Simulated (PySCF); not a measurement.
# Finite-field polarisability of P²⁺ (phosphorus, charge +2)

[Ne] 3s2 3p1, 2P determinant. All numbers are calculated (PySCF 2.14, the non-relativistic Hamiltonian (point nucleus), in aug-cc-pwCVTZ). Frozen: [Ne]. Energy changes in a uniform field (μhartree):

```csv
axis,F (au),HF,MP2,CCSD,CCSD(T)
x,0.0045,-99.485,-96.327,-95.225,-95.122
x,0.009,-397.959,-385.337,-380.925,-380.515
y,0.0047,-100.428,-97.791,-96.084,-96.031
y,0.0094,-401.803,-391.258,-384.429,-384.220
```

By symmetry the remaining axis equals x.

Q: Derive α along x at CCSD(T) from the two fields.

A: With ΔE = −αF²/2 − γF⁴/24, α = −(16 ΔE(F) − ΔE(2F))/(6F²) = 9.395 bohr³.

Q: And the mean polarisability at each level?

A: The components xx, yy, zz at CCSD(T) are 9.395, 8.694, 9.395, the third axis being equal by symmetry to one of the two computed. Means: HF 9.581, MP2 9.293, CCSD 9.169, CCSD(T) 9.161 bohr³.
